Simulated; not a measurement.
The numbers below are computed, except where a source is named.
Species: At8+. Configuration: [Xe] 4f14 5d9 (the NIST ground configuration). Level of theory: Dirac Kohn-Sham, LB94 model potential, spin-unpolarised, spherical densities, finite nucleus; open shells fill j = l - 1/2 first; Fermi nuclear charge, rms radius 5.5391 fm (a radial shooting solver on a logarithmic mesh with Libxc functionals).

Normalised radial functions P(r) = r R(r) (large component), r in bohr:

```
   r/bohr * 4f5/2, o 5d5/2 (the largest magnitude, 1.61, reaches the edge; | marks zero, & curves that meet)
  0.00156                             &
 0.001787                             &
 0.002048                             &
 0.002346                             &
 0.002688                             &
 0.003104                             &
 0.003556                             &
 0.004074                             &
 0.004668                             &
  0.00539                             &
 0.006176                             &
 0.007075                             &
 0.008106                             &
 0.009287                             &
  0.01073                             &
  0.01229                             &
  0.01408                             &
  0.01613                             &
  0.01863                             &
  0.02134                             *o
  0.02445                             *o
  0.02801                             *o
  0.03209                             * o
  0.03706                             * o
  0.04246                             |* o
  0.04865                             |*  o
  0.05574                             |*  o
  0.06437                             | *  o
  0.07375                             |  *  o
  0.08449                             |   *  o
   0.0968                             |     *o
   0.1109                             |     o *
   0.1281                             |    o    *
   0.1467                             |   o        *
   0.1681                             |o              *
   0.1926                           o |                   *
   0.2224                        o    |                      *
   0.2548                     o       |                        *
    0.292                   o         |                          *
   0.3345                   o         |                          *
   0.3832                     o       |                         *
   0.4426                         o   |                       *
   0.5071                             |o                   *
   0.5809                             |      o         *
   0.6656                             |           o*
   0.7686                             |        *      o
   0.8806                             |     *           o
    1.009                             |   *              o
    1.156                             | *              o
    1.324                             |*            o
    1.529                             *          o
    1.752                             *      o
    2.007                             *    o
      2.3                             * o
    2.656                             *o
    3.043                             &
    3.486                             &
```

4f5/2: eigenvalue -322.30 eV, 0 radial nodes, <r> = 0.412 bohr, 90 % of the charge inside 0.647 bohr. 5d5/2: eigenvalue -151.97 eV, 2 radial nodes at r = 0.176, 0.493 bohr, <r> = 1.08 bohr, 90 % of the charge inside 1.57 bohr.

Cost: the calculation behind this needed 0.26 s (wall time) on one thread (processor not recorded).
